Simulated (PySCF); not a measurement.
NMR data sheet: C₈H₁₂P₂

| Quantity | Value |
| --- | --- |
| Formula | C8H12P2 |
| SMILES | Cc1ccpc(C(C)C)p1 |
| Point group of the computed structure | C1 |
| Carbon signals | 7 |
| Proton signals | 5 |

Bonds (- single, = double, # triple, : aromatic): C1-C2, C2:C3, C3:C4, C4:P5, P5:C6, C6-C7, C7-C8, C7-C9, C6:P10, P10:C2. C1 carries H11, H12, H13; C3 carries H14; C4 carries H15; C7 carries H16; C8 carries H17, H18, H19; C9 carries H20, H21, H22.

Fast rotation and ring inversion assumed for equivalent nuclei, a single conformation, non-relativistic Hamiltonian, in vacuum. PBE0/pcSseg-1 with gauge-including orbitals; coordinates at the GFN2-xTB level; PySCF 2.14.0 with density-fitted response routines.

Chemical shifts δ = σref − σ; TMS for ¹H, ¹³C; ³¹P vs H3PO4, all at this level.

```tsv
carbon	δC, type	δH (multiplicity)	HMBC from (2–3 bonds)	span of the C tensor (ppm)
C1	28.9, CH3	2.99 (m)	H14	44
C2	178.7, C	–	H15, H14, H11/H12/H13	326
C3	138.9, CH	8.34 (m)	H15, H11/H12/H13	226
C4	162.5, CH	9.38 (m)	H14	308
C6	238.0, C	–	H15, H16, H17/H18/H19/H20/H21/H22	430
C7	46.5, CH	3.54 (m)	H17/H18/H19/H20/H21/H22	25
C8/C9	33.9, CH3	1.68 (d)	H16, H17/H18/H19/H20/H21/H22	46
```

Other nuclei:
```csv
atoms,nucleus,environment,δ (ppm),σ (ppm)
P10,³¹P,"phosphorus bonded to 2 C, in a 6-membered ring",248.7,69.7
P5,³¹P,"phosphorus bonded to 2 C, in a 6-membered ring",243.5,74.9
```

1. δC 238.0, 178.7: substituted aromatic carbon.
2. δC 162.5, 138.9: aromatic CH.
3. δC 46.5: sp3 CH on an aromatic ring; saturated and bonded to C and H only.
4. δH 9.38, 8.34: hydrogen on an aromatic CH; the ring current deshields protons in the ring plane.
5. δH 2.99: hydrogen on a methyl carbon on an aromatic ring; benzylic-type position, deshielded by the ring.

Splittings by ³¹P in the carbon and heteronuclear signals aren't shown, as no couplings were computed. Shifts are as computed. Against solution values, carbons near 30 ppm lie about +3 ppm off and those near 130 ppm about +5 ppm. Of 1211 compounds with measured shifts, 218 miss one by over three times the rms of a fit or turn the order of signals round; such compounds aren't used in these exercises. Experimental scales use liquid or dissolved standards, which lie at an offset from isolated H3PO4. No couplings were computed; multiplicities are counted from neighbouring protons, with m where these are inequivalent, close in shift, in a saturated or five-membered ring or joined by F or P, and br s for small geminal =CH2 splittings.

Timing: the PBE0/pcSseg-1 NMR shielding run behind this (22 atoms in its input) took 64 s of wall time on one thread of Arm Neoverse V2, with a peak memory of 1.1 GiB. The host was shared with other jobs, which can slow a run.
